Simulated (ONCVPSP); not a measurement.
## Plane-wave convergence, ONCV potential for Be

* Element: beryllium
* Generator: ONCVPSP 4.0.1
* Type: optimised norm-conserving Vanderbilt (ONCV)
* Functional: LDA (Perdew-Wang 92)
* Relativity: scalar-relativistic
* Frozen core: [He]
* Valence charge: 2
* Reference configuration: 2s1 2p1
* Partial waves: 2s: rc 2.25 bohr, ncon 4, nbas 7, qcut 2.7 1/bohr, 2 projectors, debl 3.4 Ha; 2p: rc 4.00 bohr, ncon 4, nbas 7, qcut 4.3 1/bohr, 2 projectors, debl 1.6 Ha; d scattering state at 0.41 Ha: rc 4.10 bohr, ncon 4, nbas 9, qcut 2.6 1/bohr, 2 projectors, debl 2.4 Ha
* Local potential: polynomial inside 2.10 bohr (lpopt 5, dvloc0 0 Ha)
* Core correction: polynomial model core, fcfact 0.7

Q: For each optimised wave give the share of its norm inside rc, the residual kinetic energy above qcut (Ha) and the cutoffs (Ha) for errors of 10, 1, 0.1 and 0.01 mHa per electron.

A:

```json
{"wave": "2s", "norm inside rc": "0.446", "residual KE": "1.5e-03", "10 mHa": "0.9", "1 mHa": "4.2", "0.1 mHa": "19.7", "0.01 mHa": "24.6"}
{"wave": "s projector 2", "norm inside rc": "0.170", "residual KE": "1.0e-01", "10 mHa": "10.2", "1 mHa": "28.6", "0.1 mHa": "34.1", "0.01 mHa": "40.3"}
{"wave": "2p", "norm inside rc": "0.761", "residual KE": "5.7e-10", "10 mHa": "2.5", "1 mHa": "3.9", "0.1 mHa": "5.1", "0.01 mHa": "6.2"}
{"wave": "p projector 2", "norm inside rc": "0.221", "residual KE": "2.0e-07", "10 mHa": "4.8", "1 mHa": "6.1", "0.1 mHa": "7.0", "0.01 mHa": "8.0"}
{"wave": "d projector 1", "norm inside rc": "0.403", "residual KE": "2.6e-05", "10 mHa": "1.4", "1 mHa": "2.3", "0.1 mHa": "3.0", "0.01 mHa": "5.3"}
{"wave": "d projector 2", "norm inside rc": "0.284", "residual KE": "1.1e-01", "10 mHa": "21.2", "1 mHa": "24.3", "0.1 mHa": "32.8", "0.01 mHa": "52.0"}
```

The occupied waves need 4.2 Ha and 20 Ha for 1 and 0.1 mHa. The cutoffs count occupied waves only; projector 2 of the s channel, the hardest unoccupied one, needs 29 Ha at the loose tolerance. Note: no bound ghost flagged; GHOST(+) flagged for d at 72.7 eV.

The ONCVPSP run behind this needed 3.8 s of wall time on one thread (processor not recorded).
